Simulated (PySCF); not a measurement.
An unknown is described by computed data only.

Formula: C3H2ClNSe.

| Item | Value |
| --- | --- |
| UV, strongest line | among the 10 lowest singlet transitions: S3 at 5.07 eV (245 nm, f = 0.098) [TDDFT B3LYP/def2-SVPD] |
| Valence photoelectron | vertical ionisation energy: 9.56 eV [ΔSCF B3LYP/def2-SVPD] |
| 1H NMR | chemical shifts (computed TMS as zero) by class: 8.47 (1 H), 6.87 (1 H) ppm [GIAO KT3/pcSseg-2] |
| Rotational structure | rotational constants A, B, C: 3.606, 1.629, 1.122 GHz [PBE0-D3(BJ)/def2-SVP] |
| 13C NMR | chemical shifts (computed TMS as zero) by class: 168.0 (1 C), 155.4 (1 C), 122.3 (1 C) ppm [GIAO KT3/pcSseg-2] |
| XPS | Cl2p3/2 207.0, C1s 290.9, C1s 291.7, C1s 292.5, N1s 404.9, Cl1s 2829.6 eV [ΔSCF SCAN, pcX-2 on the ionised atom, pcseg-1 elsewhere, spin-free X2C, 2p3/2 from a spin–orbit splitting computed afterwards within the 2p shell] |

The electronic properties come from PySCF, for the isolated species, density fitting. Levels stand in brackets. Geometry: PBE0-D3(BJ)/def2-SVP; no solvent, vibrations or thermal averaging. The calculation (core ionisation apart) is non-relativistic and has no spin–orbit coupling, an omission that weighs most on selenium. Each NMR value is the plain mean over a class of atoms that symmetry, rotation or inversion makes alike.

Task: Give a SMILES that accounts for the data.

Result: Numbering: `[Cl:1][c:2]1[cH:3][cH:4][n:5][se:6]1`. 3 carbons fall into 3 classes; from least to most shielded: aromatic C–Cl carbon [C2] (168.0 ppm), aromatic CH next to a ring nitrogen [C4] (155.4 ppm), aromatic CH carbon [C3] (122.3 ppm). Hydrogen classes from least to most shielded: 1 H on an aromatic CH next to a ring nitrogen, C4 (8.47 ppm), 1 H on an aromatic CH carbon, C3 (6.87 ppm). The core levels belong to: Cl2p3/2 207.0 eV, aryl chlorine [Cl1]; C1s 290.9 eV, aromatic CH carbon [C3]; C1s 291.7 eV, aromatic CH next to a ring nitrogen [C4]; C1s 292.5 eV, aromatic C–Cl carbon [C2]; N1s 404.9 eV, pyridine-type nitrogen [N5]; Cl1s 2829.6 eV, aryl chlorine [Cl1]. No core level of Se was computed. The first electron is taken from the HOMO, whose largest Löwdin shares are 0.53 on the selenium bonded to C and N, 0.15 on the aromatic CH next to a ring nitrogen, 0.11 on the aromatic C–Cl carbon and 0.09 on the pyridine-type nitrogen. The optimised geometry has point group Cs and is an asymmetric top. Structure: `Clc1ccn[se]1`. Computed isomers that give other values at the same levels: `Clc1cn[se]c1` (core binding energies: Cl2p3/2 206.6, C1s 291.3, C1s 291.8, C1s 292.2, N1s 405.1, Cl1s 2829.2 eV); `Clc1cc[se]n1` (rotational constant A: 6.285 GHz; this holds for the one conformer computed); `Clc1cnc[se]1` (rotational constant A: 3.368 GHz; this holds for the one conformer computed). The assignments are read from this structure; whether some other isomer fits the data as well wasn't checked. NMR values of atoms bound to Se lack the spin–orbit term that these neighbours bring.

Time and hardware: 7 timed runs behind this (inputs of 8 atoms) took 30 s to 2.2 min of wall time each (median 35 s), on one thread (processor not recorded). For example: PBE0-D3(BJ)/def2-SVP geometry optimisation (3 runs), 31 to 35 s each; KT3/pcSseg-2 NMR shielding, 45 s; TDDFT B3LYP/def2-SVPD, 2.2 min. This isn't a like-for-like benchmark.
